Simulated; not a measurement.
Charge is removed step by step from the 3d down level of the iodine ion I3+, starting from [Ar] 3d(up 5, down 5) 4s2 4p6 4d10 5s2 5p2. Calculated with a radial shooting solver on a logarithmic mesh with Libxc functionals: scalar-relativistic Kohn-Sham, PBE, spin-polarised, spherical densities, finite nucleus; open shells are filled with parallel spins first (spin-orbit coupling, left out, can overturn this in heavy ions); Fermi nuclear charge, rms radius 4.75 fm. At the starting occupation the eigenvalue is -638.43 eV. Estimate the energy to remove one whole electron from this level, the eigenvalue at the end, and how far E(n) bends from a straight line.

Answer. Delta-SCF 662.88 eV; final eigenvalue -688.82 eV; the deviation from the straight line is -6.294 eV at 0.5 electron removed, the largest on the grid computed. Slater's transition state (half an electron removed) gives 663.35 eV. Integrating minus the eigenvalue over the occupation (Janak's theorem) gives 663.44 eV. In this scalar-relativistic scheme the density is built from large components alone, so the theorem holds only approximately. The mean slope of the eigenvalue, de/dn, is 50.4 eV per electron.

Cost: 9 timed runs behind this took 0.26 to 0.28 s of wall time each (median 0.27 s), on one thread (processor not recorded).
